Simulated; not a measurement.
Question: The mean radii <r> (bohr) of the occupied orbitals of an atom or ion are listed with their occupations. Calculated with a radial shooting solver on a logarithmic mesh with Libxc functionals: scalar-relativistic Kohn-Sham, Slater X-alpha with alpha = 0.915, spin-polarised, spherical densities, point nucleus.

orbital  occ.      <r>
1s down     1  0.01080
1s up       1  0.01080
2s up       1  0.04533
2s down     1  0.04533
2p up       3  0.04457
2p down     3  0.04457
3s up       1   0.1177
3s down     1   0.1177
3p up       3   0.1259
3p down     3   0.1259
3d up       5   0.1156
3d down     5   0.1156
4s up       1   0.2515
4s down     1   0.2515
4p up       3   0.2784
4p down     3   0.2784
4d up       5   0.2871
4d down     5   0.2871
4f up       7   0.2742
4f down     7   0.2742
5s up       1   0.5019
5s down     1   0.5019
5p up       3   0.5758
5p down     3   0.5758
5d up       5   0.6561
5d down     5   0.6557
6s up       1    1.068
6s down     1    1.061
6p up       3    1.349
6p down     3    1.334
5f up       7   0.8453
5f down     7   0.8376
7s up       1    2.635
6d up       3    2.029
7s down     1    2.757

Name the element and its charge. Open shells, if any, are filled with parallel spins first.

Answer: Z = 106, seaborgium, charge +1: Sg+ in [Rn] 5f14 6d3 7s2. The 1s radius gives Z: for a bare nucleus <r> = (2 gamma + 1)/(2Z) with gamma = sqrt(1 - (Z/c)^2), 0.0107 bohr for Z = 106, and screening makes it slightly larger (0.01080 here). The occupations add up to 105, and the charge is Z minus that.

The calculation behind this took 0.42 s of wall time on one thread (processor not recorded).
